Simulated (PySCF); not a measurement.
A species of formula C7H10N2 has this rotational fingerprint, computed with PBE0/pcSseg-1 in PySCF (dipole) on a GFN2-xTB geometry, gas phase:

* Rotational constants: A = 3620, B = 1287, C = 960.7 MHz
* Dipole components: |μa| = 1.26 D, |μb| = 1.55 D, |μc| = 0.00 D
* Inertial defect: -6.38 u·Å²
* κ: -0.75

**Question.** Which structure is it? (One computed conformer of each.)
A. `[CH3:1]/[N:2]=[CH:3]\[C:4]([C:5]#[N:6])=[C:7]([CH3:8])[CH3:9]` with N2–C3–C4–C5 -38°
B. `[CH2:1]=[CH:2][n:3]1[n:4][cH:5][cH:6][c:7]1[CH2:8][CH3:9]` with C1–C2–N3–N4 0°, C6–C7–C8–C9 -97°
C. `[CH3:1]/[CH:2]=[CH:3]/[C@H:4]([C:5]#[N:6])/[CH:7]=[N:8]/[CH3:9]` with C2–C3–C4–C5 -123°, C3–C4–C7–N8 -118°
D. `[CH3:1][NH:2][NH:3][c:4]1[cH:5][cH:6][cH:7][cH:8][cH:9]1` with C1–N2–N3–C4 -94°, N2–N3–C4–C5 17°
E. `CN(C)c1ccccn1`

**Answer.** E. It is CN(C)c1ccccn1, an asymmetric top, point group Cs. The candidates at the same level (rigid rotor, commonest isotopes):

```csv
SMILES,A (MHz),B (MHz),C (MHz),μa (D),μb (D),μc (D),Δ (u·Å²),point group,rotor
C/C=C/[C@H](C#N)/C=N/C,1828,984.1,673.8,0.47,4.16,0.70,-39.90,C1,asymmetric top
CN(C)c1ccccn1,3620,1287,960.7,1.26,1.55,0.00,-6.38,Cs,asymmetric top
C=Cn1nccc1CC,2190,1638,1008,2.27,1.14,0.44,-38.11,C1,asymmetric top
C/N=C\C(C#N)=C(C)C,2306,1283,879.6,3.59,2.47,0.94,-38.39,C1,asymmetric top
CNNc1ccccc1,4181,1022,858.0,0.72,0.19,0.17,-26.51,C1,near-prolate asymmetric top
```

`CNNc1ccccc1` has B 21 % too low; `C/N=C\C(C#N)=C(C)C` has A 36 % too low; `C=Cn1nccc1CC` has A 40 % too low; `C/C=C/[C@H](C#N)/C=N/C` has A 50 % too low. In the right answer the mirror of this Cs structure is the ab plane, so μc vanishes by symmetry (the 0.01 D computed is a residue). No structure here is proved a minimum.

Run times: 5 timed runs behind this (PBE0/pcSseg-1 NMR shielding; inputs of 19 atoms) took 32 to 95 s of wall time each (median 34 s), on one thread of Arm Neoverse V1 (where recorded). Some hosts were shared with other jobs.
